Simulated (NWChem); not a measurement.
System: BH₅O; SMILES of its parts B.O

Input file for NWChem:

```
start job
memory heap 200 mb stack 900 mb global 1100 mb
geometry units angstroms noautosym nocenter noautoz
  B     -0.014980     0.941345     0.000000
  H     -0.600393     1.226218    -1.028256
  H      1.181736     1.196459     0.000000
  H     -0.600393     1.226218     1.028256
  O     -0.072393    -0.731149     0.000000
  H      0.410377    -1.051118    -0.773939
  H      0.410377    -1.051118     0.773939
end
basis spherical
  * library cc-pvtz
end
dft
  xc b3lyp
  iterations 150
end
property
  efieldgrad
end
task dft property
```

Output (shortened):

```
             Northwest Computational Chemistry Package (NWChem) 7.3.0
             --------------------------------------------------------

                             Geometry "geometry" -> ""
                             -------------------------

 Output coordinates in angstroms (scale by  1.889725989 to convert to a.u.)

  No.       Tag          Charge          X              Y              Z
 ---- ---------------- ---------- -------------- -------------- --------------
    1 B                    5.0000    -0.01498000     0.94134500     0.00000000
    2 H                    1.0000    -0.60039300     1.22621800    -1.02825600
    3 H                    1.0000     1.18173600     1.19645900     0.00000000
    4 H                    1.0000    -0.60039300     1.22621800     1.02825600
    5 O                    8.0000    -0.07239300    -0.73114900     0.00000000
    6 H                    1.0000     0.41037700    -1.05111800    -0.77393900
    7 H                    1.0000     0.41037700    -1.05111800     0.77393900

 Effective nuclear repulsion energy (a.u.)      38.2152610828

                              NWChem Property Module
                              ----------------------

  itol2e modified to match energy
  convergence criterion.

                                 NWChem DFT Module
                                 -----------------

 Summary of "ao basis" -> "ao basis" (spherical)
 ------------------------------------------------------------------------------
       Tag                 Description            Shells   Functions and Types
 ---------------- ------------------------------  ------  ---------------------
 B                          cc-pvtz                 10       30   4s3p2d1f
 H                          cc-pvtz                  6       14   3s2p1d
 O                          cc-pvtz                 10       30   4s3p2d1f

  itol2e modified to match energy
  convergence criterion.

            General Information
            -------------------
          SCF calculation type: DFT
          Wavefunction type:  closed shell.
          No. of atoms     :     7
          No. of electrons :    18
           Alpha electrons :     9
            Beta electrons :     9
          Charge           :     0
          Spin multiplicity:     1
          Use of symmetry is: off; symmetry adaption is: off
          Maximum number of iterations: 150
          AO basis - number of functions:   130
                     number of shells:    50
          Convergence on energy requested:  1.00D-07
          Convergence on density requested:  1.00D-05
          Convergence on gradient requested:  5.00D-04

              XC Information
              --------------
                         B3LYP Method XC Potential
                     Hartree-Fock (Exact) Exchange  0.200
                        Slater Exchange Functional  0.800 local
                    Becke 1988 Exchange Functional  0.720 non-local
              Lee-Yang-Parr Correlation Functional  0.810
                  VWN I RPA Correlation Functional  0.190 local

             Grid Information
             ----------------
          Grid used for XC integration:  fine
          Radial quadrature: Mura-Knowles
          Angular quadrature: Lebedev.
          Tag              B.-S. Rad. Rad. Pts. Rad. Cut. Ang. Pts.
          ---              ---------- --------- --------- ---------
          B                   0.85       70           9.0       590
          H                   0.35       60          10.0       590
          O                   0.60       70           8.0       590
          Grid pruning is: on
          Number of quadrature shells:   440
          Spatial weights used:  Erf1

      Superposition of Atomic Density Guess
      -------------------------------------

 Sum of atomic energies:        -101.81418756

      Non-variational initial energy
      ------------------------------

 Total energy =    -102.597915
 1-e energy   =    -213.011517
 2-e energy   =      72.198341
 HOMO         =      -0.377063
 LUMO         =       0.030130

   convergence    iter        energy       DeltaE   RMS-Dens  Diis-err
 ---------------- ----- ----------------- --------- --------- ---------
 d= 0,ls=0.0,diis     1   -103.0708815747 -1.41D+02  3.33D-03  3.83D-01
 d= 0,ls=0.0,diis     2   -103.1031226246 -3.22D-02  1.09D-03  5.50D-02
 d= 0,ls=0.0,diis     3   -103.1054459404 -2.32D-03  5.23D-04  3.49D-02
 d= 0,ls=0.0,diis     4   -103.1081544897 -2.71D-03  9.92D-05  1.71D-03
 d= 0,ls=0.0,diis     5   -103.1082968387 -1.42D-04  2.07D-05  1.94D-05
  Resetting Diis
 d= 0,ls=0.0,diis     6   -103.1082994148 -2.58D-06  5.03D-06  1.75D-06
 d= 0,ls=0.0,diis     7   -103.1082996751 -2.60D-07  9.18D-07  1.55D-08
 d= 0,ls=0.0,diis     8   -103.1082996767 -1.61D-09  3.10D-07  5.06D-09

         Total DFT energy =     -103.108299676734
      One electron energy =     -214.798174083512
           Coulomb energy =       87.977530247615
    Exchange-Corr. energy =      -14.502916923616
 Nuclear repulsion energy =       38.215261082780

 Numeric. integr. density =       17.999999492919

                       DFT Final Molecular Orbital Analysis
                       ------------------------------------

 Vector    7  Occ=2.000000D+00  E=-3.953192D-01
              MO Center= -1.1D-01,  5.5D-01,  7.6D-11, r^2= 2.2D+00
   Bfn.  Coefficient  Atom+Function         Bfn.  Coefficient  Atom+Function
  ----- ------------  ---------------      ----- ------------  ---------------
    81     -0.260760  5 O  py                 2      0.244556  1 B  s
    78     -0.217439  5 O  py                84     -0.201828  5 O  py
    32      0.119604  2 H  s                 60      0.119604  4 H  s
     6      0.118560  1 B  py                80     -0.118981  5 O  px
    46      0.110154  3 H  s                  9      0.098222  1 B  py

 Vector    8  Occ=2.000000D+00  E=-2.978896D-01
              MO Center= -3.5D-01,  1.1D+00, -3.7D-11, r^2= 1.7D+00
   Bfn.  Coefficient  Atom+Function         Bfn.  Coefficient  Atom+Function
  ----- ------------  ---------------      ----- ------------  ---------------
    10      0.265496  1 B  pz                 7      0.235120  1 B  pz
    32     -0.200334  2 H  s                 60      0.200334  4 H  s
    31     -0.148101  2 H  s                 59      0.148101  4 H  s
    33     -0.145792  2 H  s                 61      0.145792  4 H  s
    13      0.124253  1 B  pz                82     -0.046961  5 O  pz

 Vector    9  Occ=2.000000D+00  E=-2.901989D-01
              MO Center=  3.4D-01,  1.0D+00,  3.1D-10, r^2= 1.9D+00
   Bfn.  Coefficient  Atom+Function         Bfn.  Coefficient  Atom+Function
  ----- ------------  ---------------      ----- ------------  ---------------
     8      0.264930  1 B  px                 5      0.225990  1 B  px
    46      0.222725  3 H  s                 47      0.209698  3 H  s
    45      0.170661  3 H  s                 80     -0.114864  5 O  px
    32     -0.107621  2 H  s                 60     -0.107621  4 H  s
    33     -0.105029  2 H  s                 61     -0.105029  4 H  s

 Vector   10  Occ=0.000000D+00  E=-2.665774D-02
              MO Center=  5.2D-01, -1.0D+00, -1.2D-09, r^2= 3.6D+00
   Bfn.  Coefficient  Atom+Function         Bfn.  Coefficient  Atom+Function
  ----- ------------  ---------------      ----- ------------  ---------------
     4      0.995675  1 B  s                 76      0.900073  5 O  s
   105     -0.796682  6 H  s                119     -0.796682  7 H  s
    33     -0.292774  2 H  s                 61     -0.292774  4 H  s
    47     -0.286304  3 H  s                 84     -0.277742  5 O  py
    83      0.253037  5 O  px               104     -0.216660  6 H  s

 Vector   11  Occ=0.000000D+00  E= 4.740424D-02
              MO Center=  5.7D-01, -1.1D+00,  9.3D-10, r^2= 3.9D+00
   Bfn.  Coefficient  Atom+Function         Bfn.  Coefficient  Atom+Function
  ----- ------------  ---------------      ----- ------------  ---------------
   105      1.307778  6 H  s                119     -1.307778  7 H  s
    85      0.782947  5 O  pz                13     -0.378475  1 B  pz
   104      0.346806  6 H  s                118     -0.346806  7 H  s
    33     -0.313134  2 H  s                 61      0.313134  4 H  s
    82      0.276259  5 O  pz                79      0.196828  5 O  pz

[...]

          -----------------------
          Electric field gradient
          -----------------------

 1 a.u. = 0.324123 10**(16) esu/cm**3  ( or statvolts/cm**2 ) = 0.97174 10**(22) v/m**2

 ------------------------------------------------------------
   Atom      X         Y         Z
 ------------------------------------------------------------
    1 B   -0.02831   1.77888   0.00000
 ------------------------------------------------------------

 Electric field gradient in molecular frame (a.u.)
         XX             YY             ZZ             XY             XZ             YZ
 ------------------------------------------------------------------------------------------
        0.195755      -0.409848       0.214093      -0.015836       0.000000      -0.000000

 Principal components (a.u.) and orientation
 of principal axis w.r.t. absolute frame                      Asymmetry parameter eta
 --------------------------------------------------------------------------------------
       -0.410262       0.214093       0.196168                       0.043691

        0.026122       0.000000       0.999659
        0.999659      -0.000000      -0.026122
        0.000000       1.000000      -0.000000

 ------------------------------------------------------------
   Atom      X         Y         Z
 ------------------------------------------------------------
    2 H   -1.13458   2.31722  -1.94312
 ------------------------------------------------------------

 Electric field gradient in molecular frame (a.u.)
         XX             YY             ZZ             XY             XZ             YZ
 ------------------------------------------------------------------------------------------
        0.036030       0.063334      -0.099365       0.028990      -0.112552       0.050506

 Principal components (a.u.) and orientation
 of principal axis w.r.t. absolute frame                      Asymmetry parameter eta
 --------------------------------------------------------------------------------------
       -0.177113       0.099681       0.077432                       0.125622

        0.478673       0.872093       0.101622
       -0.235384       0.015960       0.971771
        0.845853      -0.489081       0.212916

 ------------------------------------------------------------
   Atom      X         Y         Z
 ------------------------------------------------------------
    3 H    2.23316   2.26098   0.00000
 ------------------------------------------------------------

 Electric field gradient in molecular frame (a.u.)
         XX             YY             ZZ             XY             XZ             YZ
 ------------------------------------------------------------------------------------------
       -0.161774       0.064092       0.097682      -0.049388       0.000000       0.000000

 Principal components (a.u.) and orientation
 of principal axis w.r.t. absolute frame                      Asymmetry parameter eta
 --------------------------------------------------------------------------------------
       -0.172101       0.097682       0.074419                       0.135174

        0.978830      -0.000000      -0.204675
        0.204675       0.000000       0.978830
       -0.000000       1.000000      -0.000000

 ------------------------------------------------------------
   Atom      X         Y         Z
 ------------------------------------------------------------
    4 H   -1.13458   2.31722   1.94312
 ------------------------------------------------------------

 Electric field gradient in molecular frame (a.u.)
         XX             YY             ZZ             XY             XZ             YZ
 ------------------------------------------------------------------------------------------
        0.036030       0.063334      -0.099365       0.028990       0.112552      -0.050506

 Principal components (a.u.) and orientation
 of principal axis w.r.t. absolute frame                      Asymmetry parameter eta
 --------------------------------------------------------------------------------------
       -0.177113       0.099681       0.077432                       0.125622

       -0.478673       0.872093       0.101622
        0.235384       0.015960       0.971771
        0.845853       0.489081      -0.212916

 ------------------------------------------------------------
   Atom      X         Y         Z
 ------------------------------------------------------------
    5 O   -0.13680  -1.38167   0.00000
 ------------------------------------------------------------

 Electric field gradient in molecular frame (a.u.)
         XX             YY             ZZ             XY             XZ             YZ
 ------------------------------------------------------------------------------------------
        0.913800       0.344665      -1.258465       0.900726       0.000000      -0.000000

 Principal components (a.u.) and orientation
 of principal axis w.r.t. absolute frame                      Asymmetry parameter eta
 --------------------------------------------------------------------------------------
        1.573842      -1.258465      -0.315376                       0.599227

        0.806615      -0.000000      -0.591078
        0.591078       0.000000       0.806615
        0.000000       1.000000      -0.000000

 ------------------------------------------------------------
   Atom      X         Y         Z
 ------------------------------------------------------------
    6 H    0.77550  -1.98633  -1.46253
 ------------------------------------------------------------

 Electric field gradient in molecular frame (a.u.)
         XX             YY             ZZ             XY             XZ             YZ
 ------------------------------------------------------------------------------------------
        0.069581       0.149466      -0.219047       0.126451       0.256731      -0.167818

 Principal components (a.u.) and orientation
 of principal axis w.r.t. absolute frame                      Asymmetry parameter eta
 --------------------------------------------------------------------------------------
       -0.442889       0.244511       0.198378                       0.104162

       -0.486733       0.708000       0.511690
        0.332731       0.691862      -0.640794
        0.807701       0.141641       0.572326

 ------------------------------------------------------------
   Atom      X         Y         Z
 ------------------------------------------------------------
    7 H    0.77550  -1.98633   1.46253
 ------------------------------------------------------------

 Electric field gradient in molecular frame (a.u.)
         XX             YY             ZZ             XY             XZ             YZ
 ------------------------------------------------------------------------------------------
        0.069581       0.149466      -0.219047       0.126451      -0.256731       0.167818

 Principal components (a.u.) and orientation
 of principal axis w.r.t. absolute frame                      Asymmetry parameter eta
 --------------------------------------------------------------------------------------
       -0.442889       0.244511       0.198378                       0.104162

        0.486733       0.708000       0.511690
       -0.332731       0.691862      -0.640794
        0.807701      -0.141641      -0.572326
```

Level: B3LYP/cc-pVTZ. Structure relaxed at the PBE0/def2-SVP level. NWChem prints the field gradient with the sign opposite to the second derivative of the potential.
